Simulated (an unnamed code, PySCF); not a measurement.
Reaction R1 + R2 → P1, each structure at its B3LYP-D3(BJ)/def2-TZVP stationary point, reached from a drawn start (curvature not checked).
P1, FH4N (SMILES F.N) (charge 0, multiplicity 1):
```xyz
6

N      0.000     0.000     0.537
H      0.946     0.000     0.901
H     -0.473     0.820     0.901
H     -0.473    -0.820     0.901
H      0.000     0.000    -1.139
F      0.000     0.000    -2.101
```
R1, HF (SMILES F) (charge 0, multiplicity 1):
```xyz
2

F      0.000     0.000     0.462
H      0.000     0.000    -0.462
```
R2, NH3 (SMILES N) (charge 0, multiplicity 1, Z-matrix in Å and degrees):
```
N
H 1 1.0136
H 1 1.0136 2 107.33
H 1 1.0136 2 107.33 3 -115.10
```

P less R. No zero-point or thermal terms. One arrangement of each flexible species, with no search for the lowest. No counterpoise correction.

Correlated levels freeze the cores.

The values were computed with the unnamed code (Gaussian orbitals); PySCF for M06-2X. All values are computed, each at the level named.

The comparison value is -53.2 kJ/mol (CCSD(T)/aug-cc-pVTZ). It is a level with limits of its own, not the exact answer.

Task: Order these levels by how close they come to the comparison value for the reaction energy, closest first: M06-2X/def2-TZVPPD, revPBE/def2-TZVPPD, HF/aug-cc-pVTZ, B3LYP/def2-TZVPPD, PBE/def2-TZVPPD. Give each level's value less the comparison value.

Result: B3LYP/def2-TZVPPD (-1.3 kJ/mol), M06-2X/def2-TZVPPD (-2.3 kJ/mol), revPBE/def2-TZVPPD (3.1 kJ/mol), PBE/def2-TZVPPD (-6.7 kJ/mol), HF/aug-cc-pVTZ (13.8 kJ/mol)

The unnamed code is a first-principles code.
